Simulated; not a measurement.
All-electron atom: U LXXXV in [He] 2s2 2p4. Method: scalar-relativistic Kohn-Sham, BLYP, spin-polarised, spherical densities, finite nucleus; open shells are filled with parallel spins first (spin-orbit coupling, left out, can overturn this in heavy ions); Fermi nuclear charge, rms radius 5.8571 fm; computed with a radial shooting solver on a logarithmic mesh with Libxc functionals. Some entries of the table are withheld. Estimate them.

| orbital | occ. | eigenvalue (hartree) | r(max) (bohr) | <r^2> (bohr^2) |
|---|---|---|---|---|
| 1s up | 1 | -4619.534 | 0.008125 | 0.0002611 |
| 1s down | 1 | -4617.987 | 0.008123 | 0.0002609 |
| 2s up | 1 | -1124.808 | 0.04772 | 0.003743 |
| 2s down | 1 | -1122.191 | 0.04774 | 0.003750 |
| 2p up | 3 | -993.5630 | (1) | (2) |
| 2p down | 1 | -990.6105 | (3) | (4) |

Answer. 
(1) 2p up r(max) (bohr): 0.04049
(2) 2p up <r^2> (bohr^2): 0.003284
(3) 2p down r(max) (bohr): 0.04053
(4) 2p down <r^2> (bohr^2): 0.003293

Run time: the calculation behind this took 0.08 s of wall time on one thread (processor not recorded).
